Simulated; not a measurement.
Reaction (redistribution): `B[SiH2][SiH](C)F` + `O[SiH2][SiH2][SiH2]Cl` → `C[SiH](F)[SiH2]O` + `B[SiH2][SiH2][SiH2]Cl`

Calculated with an electronic-structure code (gas phase, PBE0-D4/def2-TZVP geometries, no zero-point term in ΔE). CCSD(T)/CBS is the MP2 limit (def2-TZVPP, def2-QZVPP) plus CCSD(T) − MP2 in def2-TZVPP, frozen cores. Functionals use def2-TZVPP. B3LYP here is the variant with VWN-RPA as its local correlation; programs differ in this. Each species was taken in one conformer, which may not be the lowest. Close contacts that the SMILES don't draw, and that count in the energies: Cl···B 2.10 Å in `B[SiH2][SiH2][SiH2]Cl`.

| level | ΔE (kcal/mol) |
| --- | --- |
| PBE0 | -4.8 |
| B3LYP | 0.0 |
| CCSD(T)/def2-TZVPP | -3.6 |
| MP2/def2-QZVPP | -5.6 |

(1) What does CCSD(T)/CBS give? (Best estimate.)

Largest T1 diagnostic among the species: 0.013.

## Answers

(1) Computed: -3.9 kcal/mol. The listed levels differ from it by -0.9, 3.9, 0.3, -1.7 kcal/mol.

From PBE to PBE0 (25 % exact exchange), in def2-TZVPP and without D4, ΔE moves by +0.8 kcal/mol. In def2-TZVPP, CCSD(T) changes the Hartree–Fock value by −12.4 kcal/mol (the triples alone add −2.0 kcal/mol) and MP2 changes it by −14.2 kcal/mol. The D4 term adds −3.2 kcal/mol with B3LYP and −1.6 kcal/mol with PBE0; it sums over pairs of atoms, weighted by their polarisabilities, and B3LYP, whose exchange is more repulsive, gets the larger term.

CCSD(T)/CBS has its own doubt, a few kJ/mol and more with outer-core shells, so smaller differences from it don't rank the levels.

Wall times of runs on species here (12 to 13 atoms): PBE0-D4/def2-TZVPP single point (4 runs), 3.1 to 9.1 s each; MP2/def2-QZVPP single point (4 runs), 23 to 74 s each; PBE0-D4/def2-TZVP vibrational analysis (3 runs), 2.6 to 11 min each; CCSD(T)/def2-TZVPP single point (4 runs), 2.3 to 7.3 min each. They ran on 4 threads of various AMD EPYC and Intel Xeon processors (where recorded). Some hosts were shared with other jobs. The program was a development build.
